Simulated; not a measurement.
Reactions of C$_{2}$H$_{8}$OSi$_{2}$, SMILES `OC[SiH]1C[SiH2]1`.

Isolated molecules relaxed with PBE0-D4/def2-TZVP; ΔE leaves out vibrations. CCSD(T)/CBS adds triple-zeta CCSD(T) − MP2 to the extrapolated MP2 energy (def2 sets, frozen cores). This one scheme is used for every species, atoms too. DFT in def2-TZVPP. No spin–orbit coupling; open shells (•) take unrestricted orbitals. Spin–orbit coupling would lower the free atoms: a little for C, O, Si. def2 core potentials past Kr. Bonds to Ga, Se, Sn are less sure, by a few kJ/mol each and by 10 to 20 or more in all where they break to atoms, as the def2 sets lack core-valence functions. Scalar relativity is left out up to krypton. One conformer a species, not always the lowest. Close contacts that the SMILES don't draw, and that count in the energies: H···Si 1.64 Å in `OC[SiH]1C[SiH2]1`; H···Si 1.63 Å in `O[SiH]1C[SiH2]1`.

| reaction | CCSD(T)/CBS(def2) (kcal/mol) |
| --- | --- |
| `OC[SiH]1C[SiH2]1` + `[CH3][GaH2]` → `[CH3][GaH][CH2]O` + `C1[SiH2][SiH2]1` | -4.5 |
| `OC[SiH]1C[SiH2]1` + `N[SiH2]CCl` → `N[SiH]1C[SiH2]1` + `OC[SiH2]CCl` | ? |
| `OC[SiH]1C[SiH2]1` → 2 C• + 8 H• + O• + 2 Si• | 1073.5 |
| `OC[SiH]1C[SiH2]1` + H₂Se → `OC[SeH]` + `C1[SiH2][SiH2]1` | -1.4 |
| `OC[SiH]1C[SiH2]1` + NH₃ → `N[SiH]1C[SiH2]1` + CH₃OH | ? |
| `OC[SiH]1C[SiH2]1` → `C=C[SiH2][SiH2]O` | -48.5 |
| `OC[SiH]1C[SiH2]1` + H₂ → `C1[SiH2][SiH2]1` + CH₃OH | -14.6 |
| `OC[SiH]1C[SiH2]1` + H₂S → `S[SiH]1C[SiH2]1` + CH₃OH | -24.0 |
| `OC[SiH]1C[SiH2]1` + H₂O → `O[SiH]1C[SiH2]1` + CH₃OH | ? |
| `OC[SiH]1C[SiH2]1` + `Cl[CH2][SnH3]` → `Cl[SiH]1C[SiH2]1` + `OC[CH2][SnH3]` | -41.8 |

Question: Fill in the missing values. (Best estimate.)

Answer: The calculation gave: `OC[SiH]1C[SiH2]1` + `N[SiH2]CCl` → `N[SiH]1C[SiH2]1` + `OC[SiH2]CCl`: -3.7 kcal/mol; `OC[SiH]1C[SiH2]1` + NH₃ → `N[SiH]1C[SiH2]1` + CH₃OH: -19.2 kcal/mol; `OC[SiH]1C[SiH2]1` + H₂O → `O[SiH]1C[SiH2]1` + CH₃OH: -23.3 kcal/mol.

Largest T1 diagnostic: 0.014, for `O[SiH]1C[SiH2]1`.

Wall-clock times of runs on species here (2 to 13 atoms): PBE0-D4/def2-TZVPP single point (20 runs), 0.05 to 4.5 s each; PBE0-D4/def2-TZVP relaxation (20 runs), 0.15 s to 4.6 min each; CCSD(T)/def2-TZVPP single point (20 runs), 0.1 s to 4.6 min each; PBE0-D4/def2-TZVP vibrational analysis (17 runs), 0.15 s to 3.7 min each. They ran on 2 to 4 threads of various AMD EPYC, Arm Neoverse and Intel Xeon processors (where recorded). Some hosts were shared, so the times are rough. The program was a development build.
